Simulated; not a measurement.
Consider the substitution at a C–S bond: `CCCCSCCCC` + `C=CC(=O)O` → `C=CC(=O)OCCCC` + `CCCCS`.

Computed with an electronic-structure code on PBE0-D4/def2-TZVP structures; ΔE is electronic, products minus reactants. CBS: MP2 limit from def2 TZ/QZ plus the TZ coupled-cluster correction, frozen cores. DFT in def2-TZVPP. One conformer a species, not always the lowest.

`CCCCSCCCC`:

Cartesian coordinates in Å:
```
C -0.736 2.781 -1.247
C 0.652 3.042 -0.684
C 1.293 1.827 -0.023
C 1.620 0.712 -1.000
S 2.463 -0.710 -0.274
C 1.230 -1.328 0.891
C -0.081 -1.772 0.271
C -1.034 -2.373 1.294
C -2.357 -2.802 0.684
H -1.176 3.695 -1.652
H -1.409 2.405 -0.470
H -0.719 2.044 -2.054
H 0.592 3.848 0.055
H 1.310 3.411 -1.479
H 0.619 1.450 0.755
H 2.215 2.122 0.486
H 2.319 1.072 -1.761
H 0.730 0.368 -1.531
H 1.727 -2.176 1.371
H 1.057 -0.585 1.674
H 0.124 -2.499 -0.522
H -0.571 -0.919 -0.212
H -0.552 -3.233 1.773
H -1.215 -1.644 2.092
H -3.024 -3.232 1.433
H -2.204 -3.552 -0.097
H -2.873 -1.952 0.227
```

`C=CC(=O)O`:

Z-matrix (Å, degrees):
```
C
C 1 1.327
H 1 1.084 2 121.1
H 1 1.083 2 121.2 3 -180.0
C 2 1.474 1 124.1 3 180.0
H 2 1.083 1 122.2 3 -0.0
O 5 1.345 2 113.8 1 0.0
O 5 1.204 2 123.7 1 -180.0
H 7 0.967 5 106.1 2 -180.0
```

`C=CC(=O)OCCCC`:

Cartesian coordinates in Å:
```
C -1.304 -0.686 3.727
C -0.562 -0.906 2.651
C -1.108 -0.662 1.298
O -2.220 -0.270 1.055
O -0.188 -0.943 0.365
C -0.577 -0.733 -0.999
C -0.392 0.709 -1.422
C 1.018 1.252 -1.233
C 2.080 0.519 -2.036
H -0.922 -0.860 4.725
H -2.322 -0.326 3.621
H 0.458 -1.265 2.712
H 0.063 -1.406 -1.571
H -1.617 -1.037 -1.121
H -0.674 0.771 -2.480
H -1.108 1.326 -0.873
H 1.017 2.310 -1.512
H 1.277 1.221 -0.169
H 1.836 0.512 -3.102
H 2.189 -0.520 -1.714
H 3.056 0.995 -1.923
```

`CCCCS`:

Z-matrix (Å, degrees):
```
C
C 1 1.519
H 1 1.093 2 111.1
H 1 1.093 2 111.1 3 -119.6
H 1 1.092 2 111.5 3 120.2
C 2 1.521 1 112.7 3 59.7
H 2 1.096 1 109.7 3 -178.3
H 2 1.096 1 109.7 3 -62.2
C 6 1.516 2 112.6 1 179.6
H 6 1.095 2 110.1 1 -58.4
H 6 1.096 2 109.5 1 58.0
S 9 1.811 6 114.4 2 177.5
H 9 1.094 6 110.5 2 60.2
H 9 1.093 6 111.2 2 -58.3
H 12 1.343 9 96.7 6 62.1
```

CCSD(T)/CBS gives +6.9 kcal/mol.

(1) Another level gave +6.1 kcal/mol. Which?
A. HF/def2-TZVPP
B. BHLYP/def2-TZVPP
C. PBE/def2-TZVPP
D. revPBE-D4/def2-TZVPP

Largest T1 diagnostic among the species: 0.015.

## Answers

(1) C. PBE 6.1, BHLYP 4.2, revPBE-D4 7.4, HF/def2-TZVPP 2.9 kcal/mol.

The D4 term adds +1.3 kcal/mol with B3LYP and +0.8 kcal/mol with PBE0; it sums over pairs of atoms, weighted by their polarisabilities, and B3LYP, whose exchange is more repulsive, gets the larger term. In def2-TZVPP, CCSD(T) changes the Hartree–Fock value by +2.8 kcal/mol (the triples alone add +0.3 kcal/mol) and MP2 changes it by +4.8 kcal/mol.

B3LYP here is the variant with VWN-RPA as its local correlation; programs differ in this.

CCSD(T)/CBS has its own doubt, a few kJ/mol and more with outer-core shells, so smaller differences from it don't rank the levels.

Wall times of runs on species here (9 to 27 atoms): PBE0-D4/def2-TZVPP single point (4 runs), 0.65 to 12 s each on 4 to 5 threads, plus one NVIDIA H100 GPU for 2 of the runs; revPBE-D4/def2-TZVPP single point (4 runs), 0.5 to 13 s each on 4 to 5 threads, plus one NVIDIA H100 GPU for 2 of the runs; PBE-D4/def2-TZVPP single point (4 runs), 0.65 to 31 s each on 4 to 5 threads, plus one NVIDIA H100 GPU for 2 of the runs; PBE0-D4/def2-TZVP relaxation (4 runs), 5.5 s to 1.8 min each on 4 to 5 threads, plus one NVIDIA H100 GPU for 2 of the runs; CCSD(T)/def2-TZVPP single point (4 runs), 18 s to 18 min each on 4 to 5 threads, plus one NVIDIA H100 GPU for 2 of the runs; PBE0-D4/def2-TZVP vibrational analysis (2 runs), 27 s to 4.7 min each on 4 threads. They ran on various AMD EPYC and Arm Neoverse processors. The hosts and some GPUs were shared with other jobs. The program was a development build.
